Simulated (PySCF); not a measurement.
From orbital energies to the Hartree-Fock energy

System: NO, charge -1, closed-shell singlet (an excited state: the ground state of NO⁻ is a triplet, as in O2), geometry from GFN2-xTB (a state made from the parent by changing its charge). Level: HF/aug-cc-pVDZ (PySCF). Sums are taken with unrounded values, so a last digit can differ.

Occupied orbital energies (Eh, each doubly occupied): -20.32520, -15.35763, -1.12164, -0.60217, -0.31762, -0.29107, -0.24088, -0.03224. One-electron energy -227.56279 Eh, nuclear repulsion 22.88910 Eh.

Problem. Work out the total energy, and say why twice the sum of orbital energies isn't the electronic energy.

Solution. Twice the sum of the occupied levels is -76.57688 Eh. It holds the one-electron energy once and the electron-electron energy twice, since each pair is counted from both sides: 2Σε = E1 + 2 E2. So E2 = (-76.57688 - (-227.56279))/2 = 75.49296 Eh, and E = E1 + E2 + E_nuc = -129.18073 Eh. PySCF's converged energy is -129.18073 Eh.
